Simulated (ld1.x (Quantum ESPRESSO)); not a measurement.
Am TM: all-electron and pseudo phase curves

```json
{
  "Element": "Am",
  "Generator": "ld1.x (Quantum ESPRESSO) 7.5",
  "Type": "norm-conserving Troullier–Martins (Kleinman–Bylander form)",
  "Functional": "PBE",
  "Relativity": "fully relativistic",
  "Frozen core": "[Rn]",
  "Valence charge": "9",
  "Reference configuration": "5f7 6d0 7s2 7p0",
  "Partial waves": "7p (bound, empty): rc 4.15 bohr; 6d (bound, empty): rc 4.05 bohr; 5f (bound): rc 1.50 bohr; 7s (bound): rc 3.05 bohr",
  "Local potential": "the s channel",
  "Core correction": "a·sin(br)/r model core, default radius (core density twice the valence density)"
}
```

Open shells are filled in proportion to 2j + 1 (rel_dist='average').

The phase is arctan(r·u′/u) with u = r·R(r), unwrapped; energies in Ry, scanned from -2 to 5 Ry. A pole is an energy at which the radial function vanishes at the test radius. The pseudo phase is shifted by a multiple of π to meet the all-electron one at the reference energy, and phase errors are pseudo minus all-electron; the curves can meet again beyond the range given. Levels narrower than the energy grid can be missing from the lists of poles.

**Question.** For each channel, where are the poles, and over which energies does the pseudopotential scatter like the atom?

**Answer.**

```json
{"channel": "s", "radius (bohr)": "4.49", "reference energy (Ry)": "-0.29", "poles, all-electron": "0.18, 3.08", "poles, pseudo": "0.17, 2.38, 4.75", "unbroken range about the reference energy with phases within 0.05 rad": "below 0.9", "phase error 1 Ry above the reference energy (rad)": "-0.024"}
{"channel": "p1/2", "radius (bohr)": "4.49", "reference energy (Ry)": "-0.10", "poles, all-electron": "0.69, 3.76", "poles, pseudo": "0.66, 3.14", "unbroken range about the reference energy with phases within 0.05 rad": "below 1.2", "phase error 1 Ry above the reference energy (rad)": "-0.020"}
{"channel": "p3/2", "radius (bohr)": "4.49", "reference energy (Ry)": "-0.06", "poles, all-electron": "-1.48, 1.04, 4.34", "poles, pseudo": "0.84, 3.29", "unbroken range about the reference energy with phases within 0.05 rad": "-1.4 to 0.8", "phase error 1 Ry above the reference energy (rad)": "-0.064"}
{"channel": "d3/2", "radius (bohr)": "4.49", "reference energy (Ry)": "-0.11", "poles, all-electron": "0.09, 2.20", "poles, pseudo": "0.09, 2.48", "unbroken range about the reference energy with phases within 0.05 rad": "below 0.7", "phase error 1 Ry above the reference energy (rad)": "+0.252"}
{"channel": "d5/2", "radius (bohr)": "4.49", "reference energy (Ry)": "-0.08", "poles, all-electron": "0.15, 2.31", "poles, pseudo": "0.16, 2.56", "unbroken range about the reference energy with phases within 0.05 rad": "below 0.7", "phase error 1 Ry above the reference energy (rad)": "+0.170"}
{"channel": "f5/2", "radius (bohr)": "4.49", "reference energy (Ry)": "-0.23", "poles, all-electron": "-0.22, 1.62, 4.30", "poles, pseudo": "-0.22, 2.00", "unbroken range about the reference energy with phases within 0.05 rad": "below 0.4", "phase error 1 Ry above the reference energy (rad)": "+0.469"}
{"channel": "f7/2", "radius (bohr)": "4.49", "reference energy (Ry)": "-0.14", "poles, all-electron": "-0.13, 1.65, 4.34", "poles, pseudo": "-0.13, 2.02", "unbroken range about the reference energy with phases within 0.05 rad": "below 0.4", "phase error 1 Ry above the reference energy (rad)": "+0.407"}
```

Phases in the s channel:

| E (Ry) | all-electron | pseudo |
| --- | --- | --- |
| -2.00 | 1.393 | 1.393 |
| -1.76 | 1.377 | 1.376 |
| -1.52 | 1.355 | 1.355 |
| -1.28 | 1.324 | 1.324 |
| -1.04 | 1.275 | 1.274 |
| -0.80 | 1.178 | 1.177 |
| -0.56 | 0.888 | 0.886 |
| -0.32 | -0.607 | -0.607 |
| -0.08 | -1.386 | -1.387 |
| 0.16 | -1.563 | -1.567 |
| 0.40 | -1.654 | -1.662 |
| 0.64 | -1.732 | -1.750 |
| 0.88 | -1.832 | -1.883 |
| 1.12 | -2.026 | -2.249 |
| 1.36 | -2.671 | -3.720 |
| 1.60 | -3.978 | -4.393 |
| 1.84 | -4.392 | -4.565 |
| 2.08 | -4.532 | -4.646 |
| 2.32 | -4.604 | -4.701 |
| 2.56 | -4.649 | -4.749 |
| 2.80 | -4.682 | -4.803 |
| 3.04 | -4.709 | -4.891 |
| 3.28 | -4.732 | -5.150 |
| 3.52 | -4.756 | -6.954 |
| 3.76 | -4.781 | -7.606 |
| 4.00 | -4.811 | -7.731 |
| 4.24 | -4.852 | -7.788 |
| 4.48 | -4.916 | -7.824 |
| 4.72 | -5.045 | -7.851 |
| 4.96 | -5.464 | -7.876 |

Cost: the calculation behind this needed 3.7 s on one thread (processor not recorded).
